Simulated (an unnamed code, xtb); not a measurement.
One start, two levels: Al(Me)F (intended: SMILES [CH3][Al][F]), torsions set: F6-Al1-C2-H3 = 90 deg.

```xyz
6

Al     1.1112     0.8420     0.0870
C     -0.6550    -0.1286    -0.1150
H     -1.2458    -0.1436     0.8041
H     -0.5450    -1.1669    -0.4443
H     -1.2433     0.3977    -0.8746
F      2.5778     0.1995     0.5430
```
Charge 0, spin multiplicity 2.

With GFN2-xTB (xtb) the first stationary point (minimum) lies 0.28 kJ/mol below the start; the intended bonds are there; point group Cs.

Task: What does CAM-B3LYP/def2-TZVP, unrestricted in the unnamed code give from the same start?

Result: The same connectivity: the first stationary point (minimum) lies 8.24 kJ/mol below the start; the intended bonds are there; point group Cs.
Distances (Å): Al1–C2 1.962, Al1–F6 1.659, C2–H3 1.093, C2–H4 1.093, C2–H5 1.089; angles (°): C2–Al1–F6 116.0, Al1–C2–H3 109.0, Al1–C2–H4 109.0, Al1–C2–H5 113.0, H3–C2–H4 107.9, H3–C2–H5 108.9, H4–C2–H5 108.9. GFN2-xTB: This xTB method has no spin polarisation; the multiplicity only sets the occupations.
CAM-B3LYP: <S²> = 0.75. Bonds are judged by distance (1.2 times the sum of covalent radii, 1.32 for bridging hydrogen, 1.5 where pieces are held stiffly; atoms across a flat four-ring of two O, N, S or halogen bridges, and doubly bridged s-block atoms, are not joined).
